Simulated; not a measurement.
Input:
A basis named .json is the Basis Set Exchange file of that set.

Input:
```yaml
crystal:
  periodic: [false, false, false]
  atoms:
    - {symbol: Y, position_ang: [0.37535354, -0.02463110, 0.35486611]}
    - {symbol: Cl, position_ang: [1.05258520, 0.39262530, -1.95052497]}
    - {symbol: Cl, position_ang: [-1.91369039, -0.33611866, 1.13642036]}
basis:
  gaussian:
    orbitals: def2-QZVPP.json
hamiltonian:
  xc: pbe
magnetization: {spin_polarized: true, initial_magnetization: 1}
correlation: {method: rpa, electrons: outside_noble_gas}
```

**Question.** What final total energy does it print?

**Answer.** -957.86935 Eh (RPA@PBE/def2-QZVPP). The basis has 221 functions.

The spin state was set by rule; other spins were not relaxed.
